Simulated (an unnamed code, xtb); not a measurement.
# Ranking isomers of C4H5ClF2O

7 gas-phase structures of C4H5ClF2O, from a drawn sample of its isomers (lower ones may exist). Each was relaxed with GFN2-xTB; where two conformers were screened, the lower at r2SCAN-D4/def2-SVP is listed:

A. `C=C(Cl)O[C@H](F)CF`, a singlet
B. `C=C(Cl)OC(C)(F)F`, a singlet
C. `CO/C(F)=C(\Cl)CF`, a singlet
D. `CC(=O)[C@@H](F)[C@H](F)Cl`, a singlet
E. `O=CCCC(F)(F)Cl`, a singlet
F. `FC(F)(Cl)[C@@H]1CCO1`, a singlet
G. `F[C@@H]1C[C@@](F)(Cl)CO1`, a singlet

Q: Which do you expect lowest at r2SCAN-D4/def2-SVP, and how would the others follow?

A: Calculated order at r2SCAN-D4/def2-SVP: E (0.0), G (3.6), D (7.8), B (7.9), F (22.1), A (27.8), C (31.4) kcal/mol. Less than 1 kcal/mol parts D and B, so the order within that pair means little.

Energies above the lowest of each column, in kcal/mol; the last columns are at B3LYP-D3(BJ)/def2-SVP geometries and were run for some of them only (a dash: not run or not comparable):

```json
{"structure": "E", "GFN2-xTB": "20.7", "HF/STO-3G": "26.3", "r2SCAN-D4/def2-SVP": "0.0", "B3LYP-D3(BJ)/def2-SVP": "0.0", "CCSD(T)/def2-SVP + ΔMP2/def2-TZVPP": "0.0"}
{"structure": "G", "GFN2-xTB": "0.0", "HF/STO-3G": "0.0", "r2SCAN-D4/def2-SVP": "3.6", "B3LYP-D3(BJ)/def2-SVP": "4.5", "CCSD(T)/def2-SVP + ΔMP2/def2-TZVPP": "0.8"}
{"structure": "D", "GFN2-xTB": "22.5", "HF/STO-3G": "34.4", "r2SCAN-D4/def2-SVP": "7.8", "B3LYP-D3(BJ)/def2-SVP": "7.2", "CCSD(T)/def2-SVP + ΔMP2/def2-TZVPP": "5.0"}
{"structure": "B", "GFN2-xTB": "10.6", "HF/STO-3G": "35.1", "r2SCAN-D4/def2-SVP": "7.9", "B3LYP-D3(BJ)/def2-SVP": "8.1", "CCSD(T)/def2-SVP + ΔMP2/def2-TZVPP": "7.6"}
{"structure": "F", "GFN2-xTB": "24.8", "HF/STO-3G": "20.5", "r2SCAN-D4/def2-SVP": "22.1", "B3LYP-D3(BJ)/def2-SVP": "–", "CCSD(T)/def2-SVP + ΔMP2/def2-TZVPP": "–"}
{"structure": "A", "GFN2-xTB": "24.1", "HF/STO-3G": "51.8", "r2SCAN-D4/def2-SVP": "27.8", "B3LYP-D3(BJ)/def2-SVP": "–", "CCSD(T)/def2-SVP + ΔMP2/def2-TZVPP": "–"}
{"structure": "C", "GFN2-xTB": "25.3", "HF/STO-3G": "47.8", "r2SCAN-D4/def2-SVP": "31.4", "B3LYP-D3(BJ)/def2-SVP": "–", "CCSD(T)/def2-SVP + ΔMP2/def2-TZVPP": "–"}
```

CCSD(T)/def2-SVP + ΔMP2/def2-TZVPP has E and G within 1 kcal/mol of each other at the bottom, and every level picks one of them. Some further structures that were screened fall inside this span and aren't listed. Flexible structures stand in one conformer each, not always the lowest. Frequencies (GFN2-xTB) were run for B, D, E, G alone. The ΔMP2 step shifts differences by up to 5.4 kcal/mol, which makes them less sure. ΔMP2 is the change of the MP2 energy from the smaller to the larger basis.

Over these structures GFN2-xTB departs from r2SCAN-D4/def2-SVP by 7.9 kcal/mol on average once a common shift is removed. The r2SCAN-D4/def2-SVP energy: about 1.8 s on a shared host (unnamed code, xtb 6.7.1).

Hardware for the timed runs behind this: 4 threads of Arm Neoverse V2. The machines were shared, and the unnamed code was a development build.
